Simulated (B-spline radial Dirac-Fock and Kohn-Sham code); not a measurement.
**The L3-M45M45 Auger spectrum of Cf⁺**

System: Cf⁺, configuration [Rn] 5f10 7s1.

Model: Dirac-Fock energy differences between relaxed states, corrected for Breit and QED terms. Program: a radial finite-basis atomic code. The two-hole levels come from diagonalising the Coulomb interaction among the jj configurations; intensities are independent-particle Coulomb rates. Kinetic energies are from the vacuum level. Correlation energy is missing from these numbers. Open outer shells are spectators and are not coupled to the holes.

| kinetic energy (eV) | J | leading jj holes (weight) | leading LS term (weight) | intensity (%) |
| --- | --- | --- | --- | --- |
| 10785.4 | 0 | M4M4 (1.00) | ³P0 (0.56) | 0.5 |
| 10818.2 | 2 | M4M4 (1.00) | ³F2 (0.64) | 2.7 |
| 11043.5 | 4 | M4M5 (1.00) | ¹G4 (0.83) | 47.2 |
| 11044.6 | 1 | M4M5 (1.00) | ³P1 (1.00) | 0.5 |
| 11050.9 | 2 | M4M5 (1.00) | ³P2 (0.51) | 6.1 |
| 11064.3 | 3 | M4M5 (1.00) | ³F3 (1.00) | 8.0 |
| 11259.0 | 0 | M5M5 (1.00) | ¹S0 (0.56) | 1.5 |
| 11287.1 | 2 | M5M5 (1.00) | ¹D2 (0.49) | 7.7 |
| 11298.8 | 4 | M5M5 (1.00) | ³F4 (0.83) | 25.8 |

The strongest line, by its leading LS label ¹G4, lies at 11043.5 eV. The mean weight of the leading component is 1.00 in jj and 0.71 in LS coupling, so jj labels describe these levels better.

Values without a named source are computed, but for edge energies of neutral atoms, which are taken from tables.
